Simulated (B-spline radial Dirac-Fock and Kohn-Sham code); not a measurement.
**Core and valence levels of Pa¹⁵⁺**

System: the Pa¹⁵⁺ ion in the configuration [Xe] 4f14 5d8; nuclear rms radius 5.6995 fm (A = 231).

These are calculated numbers from a B-spline atomic structure program; the model is Dirac-Fock ΔSCF + Breit + QED. Correlation and solid-state effects are left out. Energies are counted from the vacuum level. Subshells whose hole state is unreliable or did not converge are left out.

All terms are in eV, carry their sign (relaxation lowers the binding energy) and add up to the binding energy; ⟨r⟩ is the mean radius of the orbital in the initial state.

```
subshell  −ε (Koopmans)  relaxation    Gaunt  retardation      QED  binding energy  ⟨r⟩ (bohr)
      1s       113679.1      -95.94  -511.14        49.27  -246.24        112875.0       0.014
      2s        21545.4      -54.61   -61.74         4.76   -40.44         21393.4       0.057
   2p1/2        20750.3      -60.31  -104.33        10.09    -2.94         20592.8       0.047
   2p3/2        17120.4      -54.49   -66.56        15.73    -5.20         17009.8       0.057
      3s         5697.4      -27.94   -12.17         0.93    -9.53          5648.7       0.149
   3p1/2         5337.2      -29.48   -20.63         1.65    -0.98          5287.8       0.141
   3p3/2         4494.3      -26.31   -12.71         3.17    -1.39          4457.0       0.159
      4s         1678.6       -9.70    -2.82         0.22    -2.53          1663.8       0.325
   4p1/2         1515.8       -9.83    -4.84         0.38    -0.21          1501.3       0.324
   4p3/2         1294.0       -8.27    -2.71         0.76    -0.32          1283.5       0.358
   4f5/2          647.8       -8.78     0.03        -0.08     0.17           639.1       0.357
   4f7/2          637.2       -8.54     0.32        -0.07     0.13           629.1       0.362
      5s          574.4       -1.70    -0.68         0.05    -0.64           571.4       0.677
   5p1/2          507.8       -1.60    -1.11         0.08    -0.04           505.2       0.701
   5p3/2          453.5       -1.24    -0.60         0.18    -0.07           451.8       0.767
      5d          347.4       -0.97    -0.18         0.03     0.03           346.3       0.857
```

For the deepest level, K (1s), the Breit terms make up -0.409 % of the binding energy, QED -0.218 % and orbital relaxation -0.085 %.

Going to the tabulated ground configuration of the next ion removes an electron from O4,5 (5d), computed at 346.3 eV. NIST lists 342 ± 3 eV as the ionisation energy of this species (theoretical), -4.34 eV from the computed value. Where a p, d or f shell is open in either ion the computed value averages over both j values and all terms, while the table refers to the lowest levels; that difference holds spin-orbit splitting (largest in heavy or highly charged ions), term energies where several electrons share open shells, and correlation, and it can reach 10 % or more.
